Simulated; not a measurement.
Reactions of C2H6SSi, SMILES `CC1[SiH2]S1`.

Calculated with an electronic-structure code (gas phase, PBE0-D4/def2-TZVP geometries, no zero-point term in ΔE). CBS: MP2 limit from def2 TZ/QZ plus the TZ coupled-cluster correction, frozen cores. This one scheme is used for every species, atoms too. Double bonds are as drawn, so ΔE can hold a change between cis and trans. DFT in def2-TZVPP. No spin–orbit coupling; open shells (•) take unrestricted orbitals. Spin–orbit coupling would lower the free atoms: a little for C, S, Si. Elements past krypton have def2 core potentials. Bonds to W are less sure, by a few kJ/mol each and by 10 to 20 or more in all where they break to atoms, as the def2 sets lack core-valence functions. One conformer a species, not always the lowest.

| reaction | r2SCAN-D4 (kcal/mol) | MP2/CBS(def2) (kcal/mol) | CCSD(T)/CBS(def2) (kcal/mol) |
| --- | --- | --- | --- |
| `CC1[SiH2]S1` → `CC[Si]S` | 7.0 | 8.7 | 4.5 |
| `CC1[SiH2]S1` → `SC1C[SiH2]1` | 29.5 | 30.4 | 29.4 |
| `CC1[SiH2]S1` → `[SiH3]/C=C\S` | 19.9 | 22.6 | 19.3 |
| `CC1[SiH2]S1` → 2 C• + 6 H• + S• + Si• | 857.0 | 862.7 | 853.0 |
| `CC1[SiH2]S1` + `[O]=[W](=[O])([OH])[F]` → `C[O][W](=[O])(=[O])[F]` + `C1[SiH2]S1` | 11.0 | 13.0 | 11.6 |
| `CC1[SiH2]S1` + `C=C(F)CS` → `C/C=C(\F)CS` + `C1[SiH2]S1` | -1.6 | -0.8 | -1.1 |
| `CC1[SiH2]S1` + silanol → `[SiH3]OC1[SiH2]S1` + CH₄ | 10.1 | 13.6 | 12.2 |
| `CC1[SiH2]S1` → `C1[SiH2]S1` + `[CH2]` (triplet) | 99.8 | 108.9 | 105.3 |
| `CC1[SiH2]S1` + H₂O → `OC1[SiH2]S1` + CH₄ | 8.3 | 13.6 | 11.9 |
| `CC1[SiH2]S1` → `C=CS[SiH3]` | 7.8 | 9.4 | 6.6 |

Largest T1 diagnostic: 0.023, for `[O]=[W](=[O])([OH])[F]`.

Wall times of runs on species here (3 to 13 atoms): PBE0-D4/def2-TZVPP single point (16 runs), 0.2 to 6 s each on 2 to 4 threads, plus one NVIDIA H100 GPU for one of the runs; PBE0-D4/def2-TZVP vibrational analysis (14 runs), 0.8 s to 6.8 min each on 2 to 4 threads. They ran on various AMD EPYC and Arm Neoverse processors (where recorded). Some hosts and some GPUs were shared with other jobs. The program was a development build.
